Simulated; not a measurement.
Molecular dynamics of CH₇BFNO

The input (input.yaml):

```yaml
crystal:
  periodic: [false, false, false]
  atoms:
    - { symbol: B, position_ang: [0.106724, 0.45684, 0.051726] }
    - { symbol: O, position_ang: [-0.165207, -0.248283, 1.486544] }
    - { symbol: H, position_ang: [-1.032842, -0.672961, 1.463738] }
    - { symbol: C, position_ang: [1.494444, 0.01271, -0.571727] }
    - { symbol: H, position_ang: [1.478562, -1.055827, -0.838446] }
    - { symbol: H, position_ang: [1.70715, 0.577721, -1.494179] }
    - { symbol: H, position_ang: [2.3386, 0.166561, 0.119398] }
    - { symbol: F, position_ang: [-1.031622, 0.231834, -0.70327] }
    - { symbol: "N", position_ang: [0.017811, 1.867831, 0.734287] }
    - { symbol: H, position_ang: [0.872914, 2.414457, 0.790381] }
    - { symbol: H, position_ang: [-0.738143, 2.450129, 0.381745] }
    - { symbol: H, position_ang: [-0.246691, 0.902289, 1.656002] }
basis:
  gaussian: { orbitals: def2-SVP }
hamiltonian:
  xc: pbe0
md:
  timestep: 0.5
  n_steps: 200
  ensemble: nve
  temperature: 100.0
  initial_velocities: maxwell_boltzmann
  seed: 5409
```

Run as:

```bash
$ dft run input.yaml --threads 2 --pin off --max-ram 3072MiB --backend cpu --events-out ev --progress --plain --runs-dir out
```

It starts at the highest image of a converged band, a first-order saddle point between two minima.

Output, in part (one step line in 4, the closing report, with atoms numbered from 0):

```
md step     0: t =     0.00 fs  T =   100.0 K  F+E_penalty+E_count = -8069.36746843 eV  E_kin = 0.129260 eV  conserved = -8069.23820844 eV  (27 SCF iters)
md step     4: t =     2.00 fs  T =    78.2 K  F+E_penalty+E_count = -8069.33909024 eV  E_kin = 0.101075 eV  conserved = -8069.23801502 eV  (23 SCF iters)
md step     8: t =     4.00 fs  T =    41.9 K  F+E_penalty+E_count = -8069.29200053 eV  E_kin = 0.054161 eV  conserved = -8069.23783956 eV  (23 SCF iters)
md step    12: t =     6.00 fs  T =    24.4 K  F+E_penalty+E_count = -8069.26928657 eV  E_kin = 0.031477 eV  conserved = -8069.23780944 eV  (24 SCF iters)
md step    16: t =     8.00 fs  T =    33.4 K  F+E_penalty+E_count = -8069.28101615 eV  E_kin = 0.043166 eV  conserved = -8069.23784984 eV  (23 SCF iters)
md step    20: t =    10.00 fs  T =    58.5 K  F+E_penalty+E_count = -8069.31367743 eV  E_kin = 0.075635 eV  conserved = -8069.23804245 eV  (23 SCF iters)
md step    24: t =    12.00 fs  T =    68.6 K  F+E_penalty+E_count = -8069.32676114 eV  E_kin = 0.088719 eV  conserved = -8069.23804193 eV  (23 SCF iters)
md step    28: t =    14.00 fs  T =    64.1 K  F+E_penalty+E_count = -8069.32072029 eV  E_kin = 0.082885 eV  conserved = -8069.23783479 eV  (31 SCF iters)
md step    32: t =    16.00 fs  T =    79.7 K  F+E_penalty+E_count = -8069.34071483 eV  E_kin = 0.102989 eV  conserved = -8069.23772606 eV  (31 SCF iters)
md step    36: t =    18.00 fs  T =   141.4 K  F+E_penalty+E_count = -8069.42033426 eV  E_kin = 0.182781 eV  conserved = -8069.23755362 eV  (30 SCF iters)
md step    40: t =    20.00 fs  T =   274.0 K  F+E_penalty+E_count = -8069.59218305 eV  E_kin = 0.354131 eV  conserved = -8069.23805208 eV  (30 SCF iters)
md step    44: t =    22.00 fs  T =   404.2 K  F+E_penalty+E_count = -8069.76100902 eV  E_kin = 0.522456 eV  conserved = -8069.23855344 eV  (30 SCF iters)
md step    48: t =    24.00 fs  T =   508.5 K  F+E_penalty+E_count = -8069.89576069 eV  E_kin = 0.657341 eV  conserved = -8069.23841981 eV  (30 SCF iters)
md step    52: t =    26.00 fs  T =   564.6 K  F+E_penalty+E_count = -8069.96889857 eV  E_kin = 0.729796 eV  conserved = -8069.23910291 eV  (30 SCF iters)
md step    56: t =    28.00 fs  T =   522.6 K  F+E_penalty+E_count = -8069.91314784 eV  E_kin = 0.675484 eV  conserved = -8069.23766366 eV  (30 SCF iters)
md step    60: t =    30.00 fs  T =   584.3 K  F+E_penalty+E_count = -8069.99415434 eV  E_kin = 0.755215 eV  conserved = -8069.23893960 eV  (30 SCF iters)
md step    64: t =    32.00 fs  T =   580.5 K  F+E_penalty+E_count = -8069.98884788 eV  E_kin = 0.750396 eV  conserved = -8069.23845188 eV  (30 SCF iters)
md step    68: t =    34.00 fs  T =   587.8 K  F+E_penalty+E_count = -8069.99844768 eV  E_kin = 0.759743 eV  conserved = -8069.23870498 eV  (30 SCF iters)
md step    72: t =    36.00 fs  T =   585.4 K  F+E_penalty+E_count = -8069.99539324 eV  E_kin = 0.756670 eV  conserved = -8069.23872325 eV  (30 SCF iters)
md step    76: t =    38.00 fs  T =   537.2 K  F+E_penalty+E_count = -8069.93219107 eV  E_kin = 0.694419 eV  conserved = -8069.23777177 eV  (30 SCF iters)
md step    80: t =    40.00 fs  T =   566.7 K  F+E_penalty+E_count = -8069.97204217 eV  E_kin = 0.732534 eV  conserved = -8069.23950839 eV  (30 SCF iters)
md step    84: t =    42.00 fs  T =   491.5 K  F+E_penalty+E_count = -8069.87285386 eV  E_kin = 0.635366 eV  conserved = -8069.23748780 eV  (31 SCF iters)
md step    88: t =    44.00 fs  T =   491.1 K  F+E_penalty+E_count = -8069.87438773 eV  E_kin = 0.634812 eV  conserved = -8069.23957581 eV  (30 SCF iters)
md step    92: t =    46.00 fs  T =   387.5 K  F+E_penalty+E_count = -8069.73882171 eV  E_kin = 0.500910 eV  conserved = -8069.23791190 eV  (31 SCF iters)
md step    96: t =    48.00 fs  T =   340.5 K  F+E_penalty+E_count = -8069.67814811 eV  E_kin = 0.440087 eV  conserved = -8069.23806100 eV  (27 SCF iters)
md step   100: t =    50.00 fs  T =   342.9 K  F+E_penalty+E_count = -8069.68205033 eV  E_kin = 0.443269 eV  conserved = -8069.23878104 eV  (31 SCF iters)
md step   104: t =    52.00 fs  T =   353.8 K  F+E_penalty+E_count = -8069.69514142 eV  E_kin = 0.457288 eV  conserved = -8069.23785356 eV  (30 SCF iters)
md step   108: t =    54.00 fs  T =   431.3 K  F+E_penalty+E_count = -8069.79685265 eV  E_kin = 0.557531 eV  conserved = -8069.23932117 eV  (30 SCF iters)
md step   112: t =    56.00 fs  T =   375.9 K  F+E_penalty+E_count = -8069.72431376 eV  E_kin = 0.485901 eV  conserved = -8069.23841287 eV  (30 SCF iters)
md step   116: t =    58.00 fs  T =   299.0 K  F+E_penalty+E_count = -8069.62531114 eV  E_kin = 0.386533 eV  conserved = -8069.23877774 eV  (30 SCF iters)
md step   120: t =    60.00 fs  T =   181.3 K  F+E_penalty+E_count = -8069.47218224 eV  E_kin = 0.234324 eV  conserved = -8069.23785838 eV  (31 SCF iters)
md step   124: t =    62.00 fs  T =   169.0 K  F+E_penalty+E_count = -8069.45669085 eV  E_kin = 0.218473 eV  conserved = -8069.23821758 eV  (31 SCF iters)
md step   128: t =    64.00 fs  T =   247.2 K  F+E_penalty+E_count = -8069.55798097 eV  E_kin = 0.319474 eV  conserved = -8069.23850647 eV  (30 SCF iters)
md step   132: t =    66.00 fs  T =   314.1 K  F+E_penalty+E_count = -8069.64454480 eV  E_kin = 0.405977 eV  conserved = -8069.23856763 eV  (27 SCF iters)
md step   136: t =    68.00 fs  T =   346.4 K  F+E_penalty+E_count = -8069.68690674 eV  E_kin = 0.447720 eV  conserved = -8069.23918653 eV  (30 SCF iters)
md step   140: t =    70.00 fs  T =   288.9 K  F+E_penalty+E_count = -8069.61150115 eV  E_kin = 0.373371 eV  conserved = -8069.23813017 eV  (30 SCF iters)
md step   144: t =    72.00 fs  T =   248.3 K  F+E_penalty+E_count = -8069.55964722 eV  E_kin = 0.320959 eV  conserved = -8069.23868805 eV  (30 SCF iters)
md step   148: t =    74.00 fs  T =   207.0 K  F+E_penalty+E_count = -8069.50567570 eV  E_kin = 0.267514 eV  conserved = -8069.23816169 eV  (30 SCF iters)
md step   152: t =    76.00 fs  T =   217.0 K  F+E_penalty+E_count = -8069.51874141 eV  E_kin = 0.280457 eV  conserved = -8069.23828455 eV  (30 SCF iters)
md step   156: t =    78.00 fs  T =   255.4 K  F+E_penalty+E_count = -8069.56851877 eV  E_kin = 0.330158 eV  conserved = -8069.23836093 eV  (30 SCF iters)
md step   160: t =    80.00 fs  T =   321.0 K  F+E_penalty+E_count = -8069.65385505 eV  E_kin = 0.414928 eV  conserved = -8069.23892675 eV  (30 SCF iters)
md step   164: t =    82.00 fs  T =   355.9 K  F+E_penalty+E_count = -8069.69823820 eV  E_kin = 0.460002 eV  conserved = -8069.23823659 eV  (30 SCF iters)
md step   168: t =    84.00 fs  T =   385.7 K  F+E_penalty+E_count = -8069.73775465 eV  E_kin = 0.498573 eV  conserved = -8069.23918121 eV  (30 SCF iters)
md step   172: t =    86.00 fs  T =   333.4 K  F+E_penalty+E_count = -8069.66924866 eV  E_kin = 0.430928 eV  conserved = -8069.23832059 eV  (30 SCF iters)
md step   176: t =    88.00 fs  T =   300.6 K  F+E_penalty+E_count = -8069.62673791 eV  E_kin = 0.388548 eV  conserved = -8069.23818952 eV  (30 SCF iters)
md step   180: t =    90.00 fs  T =   311.7 K  F+E_penalty+E_count = -8069.64154236 eV  E_kin = 0.402939 eV  conserved = -8069.23860287 eV  (30 SCF iters)
md step   184: t =    92.00 fs  T =   359.2 K  F+E_penalty+E_count = -8069.70233898 eV  E_kin = 0.464334 eV  conserved = -8069.23800500 eV  (30 SCF iters)
md step   188: t =    94.00 fs  T =   470.6 K  F+E_penalty+E_count = -8069.84738904 eV  E_kin = 0.608264 eV  conserved = -8069.23912499 eV  (30 SCF iters)
md step   192: t =    96.00 fs  T =   497.1 K  F+E_penalty+E_count = -8069.88090553 eV  E_kin = 0.642551 eV  conserved = -8069.23835436 eV  (30 SCF iters)
md step   196: t =    98.00 fs  T =   526.9 K  F+E_penalty+E_count = -8069.92001332 eV  E_kin = 0.681128 eV  conserved = -8069.23888525 eV  (30 SCF iters)
md step   200: t =   100.00 fs  T =   487.5 K  F+E_penalty+E_count = -8069.86833287 eV  E_kin = 0.630138 eV  conserved = -8069.23819537 eV  (28 SCF iters)
Total energy: -8069.86835662 eV, -296.5621921524 hartree
Atom 0 at     0.051008     0.305414     0.122802 Å, force     0.211933    -0.503749     2.493577 eV/Å
Atom 1 at    -0.155008    -0.427765     1.401162 Å, force     0.148115     0.533706    -1.322228 eV/Å
Atom 2 at    -0.660580    -1.220503     1.175464 Å, force     0.101456     0.222944     0.176018 eV/Å
Atom 3 at     1.543764     0.108915    -0.478367 Å, force    -0.525137     0.275358    -0.622105 eV/Å
Atom 4 at     1.658354    -0.827284    -1.052158 Å, force     0.145565    -0.175976     0.482782 eV/Å
Atom 5 at     1.906420     0.871509    -1.196157 Å, force    -0.219771     0.157912     0.081472 eV/Å
Atom 6 at     2.203731     0.169668     0.408965 Å, force     0.071209    -0.444759    -0.314700 eV/Å
Atom 7 at    -1.132451     0.289894    -0.600425 Å, force     0.329996    -0.038961    -0.790289 eV/Å
Atom 8 at     0.077774     1.962873     0.620689 Å, force    -0.747615    -1.872087    -0.004121 eV/Å
Atom 9 at     0.996451     2.307089     0.719402 Å, force     1.350555     0.531205     0.926423 eV/Å
Atom 10 at    -0.234973     2.307235    -0.249703 Å, force    -1.073812     1.027026    -1.066192 eV/Å
Atom 11 at    -0.574729     2.085980     1.393474 Å, force     0.207506     0.287380    -0.040635 eV/Å
Dipole moment:     0.088727     0.795157     0.068804 e Å
```

All steps were run. The conserved energy stayed within 0.12 meV per atom of its start (net change 0.0011 meV per atom), so the integration is sound. The kinetic energy rose, since the run started high on the potential surface and went downhill. A run of 0.1 ps of so small a system gives no equilibrium averages. The orbitals stay closed-shell, which can raise the energy where a bond breaks towards radicals; this wasn't checked here.

Between its relaxed ends the band would form O2–H12 and break B1–O2, N9–H12. These pairs go: O2–H12 1.17 → 2.55 Å, B1–O2 1.62 → 1.49 Å, N9–H12 1.36 → 1.02 Å. In the last frame they stand as before the step (other bonds may differ from the relaxed reactants and products). It ends as one piece, CH7BFNO. Pairs count as bonded within 1.25 times the sum of covalent radii (0.12 Å more for H–H).

Last frame:

```xyz
12
Properties=species:S:1:pos:R:3
B 0.051 0.305 0.123
O -0.155 -0.428 1.401
H -0.661 -1.220 1.175
C 1.544 0.109 -0.478
H 1.658 -0.827 -1.052
H 1.906 0.872 -1.196
H 2.204 0.170 0.409
F -1.133 0.290 -0.600
N 0.078 1.963 0.621
H 0.997 2.307 0.719
H -0.235 2.307 -0.250
H -0.575 2.086 1.393
```

Run time: 9.2 min on 2 threads of Arm Neoverse V2, with other jobs on the host, peak memory 0.22 GiB.
